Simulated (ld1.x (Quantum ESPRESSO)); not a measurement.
## Cutoff test, neptunium, TM

* Element: Np (Z = 93)
* Generator: ld1.x (Quantum ESPRESSO) 7.5
* Type: norm-conserving Troullier–Martins (Kleinman–Bylander form)
* Functional: PBE
* Relativity: scalar-relativistic
* Frozen core: [Xe] 4f14 5d10
* Valence charge: 15
* Reference configuration: 5f3.5 6s2 6p6 6d1.5 7s2 7p0
* Partial waves: 6p (bound): rc 1.85 bohr; 6d (bound): rc 3.90 bohr; 5f (bound): rc 1.35 bohr; 6s (bound): rc 1.45 bohr
* Local potential: the s channel
* Core correction: a·sin(br)/r model core inside 1.35 bohr

Occupied shells without a wave of their own: 7s. They enter only through the test configuration that unscreens the potential, and ld1.x also counts them in the model core charge.

The pseudo-atom Hamiltonian at the reference potential is diagonalised in spherical Bessel functions j_l(qr) that vanish at 20 bohr, with q² up to the cutoff. All-electron valence levels (Ry): 6p -1.8426, 7p -0.0867, 6d -0.1960, 5f -0.4298, 6s -3.7776, 7s -0.3309.

Task: How do the lowest levels (Ry) of each channel move with the cutoff, and are there ghosts?

Result:

```
cutoff (Ry)     p #1     p #2     d #1     f #1     s #1     s #2  Σ f·Δε (mRy)
          8  -1.7248  -0.0793  -0.1908   0.0960  -3.0921  -0.2412        4116.5
         18  -1.8071  -0.0844  -0.1960   0.0959  -3.7023  -0.3229        2230.5
         40  -1.8397  -0.0875  -0.1960   0.0954  -3.7546  -0.3327        1908.8
         60  -1.8425  -0.0876  -0.1960  -0.0852  -3.7756  -0.3360        1211.3
        110  -1.8426  -0.0877  -0.1960  -0.4253  -3.7775  -0.3362          15.8
        180  -1.8427  -0.0877  -0.1960  -0.4297  -3.7776  -0.3363           0.2
        400  -1.8427  -0.0877  -0.1960  -0.4298  -3.7776  -0.3363           0.0
```

Result: no extra level below or beside the all-electron valence levels (p, d, f, s tested); 10 mRy is reached at 120 Ry and 1 mRy at 140 Ry.

ld1.x takes every shell without a wave as core, so the model core holds the 7s electrons as well and exchange and correlation see them twice. This cancels in the reference configuration, but the file is broken for other ones, and its errors say nothing about a proper core correction. Its largest configuration-test error is -1366 meV.

The run behind this took 2 s on one thread (processor not recorded).
